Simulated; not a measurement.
Process, species as SMILES: c1c(N)[c-]cs1 → c1cs[c-]c1N
All structures are relaxed separately with B3LYP-D3(BJ); no conformer search. At least one Hartree-Fock reference is unstable in the largest basis.

Wanted: isomerisation energy (enthalpy at 298 K, with B3LYP-D3(BJ) rigid-rotor harmonic-oscillator terms), in kJ/mol. Conventions: valence correlation only, UHF/UKS for unpaired electrons, spin-orbit terms neglected. Non-relativistic. Rows without aug- sets lack part of the diffuse shells that anions need, so they hang on the basis. CBS marks a two-point X^-3 extrapolation of the correlation energy; Hartree-Fock from the larger set.

```tsv
level	program	isomerisation energy (kJ/mol)	minus last row
HF/cc-pV(D+d)Z	unnamed code	-31.6	-4.3
HF/cc-pVTZ	unnamed code	-26.5	0.8
HF/aug-cc-pV(Q+d)Z	unnamed code	-26.5	0.8
B97M-V/def2-TZVPD	unnamed code	-23.1	4.2
B3LYP-D3(BJ)/def2-TZVPD	unnamed code + dftd3	-22.3	5.0
PBE0-D4/def2-TZVP	unnamed code + dftd4	-27.7	-0.4
PBE0-D4/def2-TZVPD	unnamed code + dftd4	-25.3	2.0
LC-wPBE-D3(BJ)/def2-TZVPD	unnamed code + dftd3	-29.0	-1.7
B2GP-PLYP/def2-TZVPD	unnamed code	-26.5	0.8
RPA@PBE/cc-pV(T+d)Z	unnamed code	-29.7	-2.4
MP2/aug-cc-pV(T+d)Z	unnamed code	-31.0	-3.7
RI-MP2/aug-cc-pV(Q+d)Z	unnamed code	-31.3	-4.0
RI-MP2/cc-pV(T+d)Z	unnamed code	-33.3	-6.0
RI-MP2/cc-pV(Q+d)Z	unnamed code	-32.5	-5.2
SCS-MP2/cc-pVTZ	unnamed code	-30.1	-2.8
CCSD/6-31G	unnamed code	-9.5	17.8
CCSD/6-31G*	unnamed code	-30.1	-2.8
CCSD/cc-pVTZ	unnamed code	-27.7	-0.4
CCSD(T)/aug-cc-pV(D+d)Z	unnamed code	-27.0	0.3
CCSD(T)/cc-pV(Q+d)Z	unnamed code	-28.1	-0.8
CCSD(T)/CBS(aug-cc-pV(T+d)Z,aug-cc-pV(Q+d)Z)	unnamed code	-27.3	0.0
```
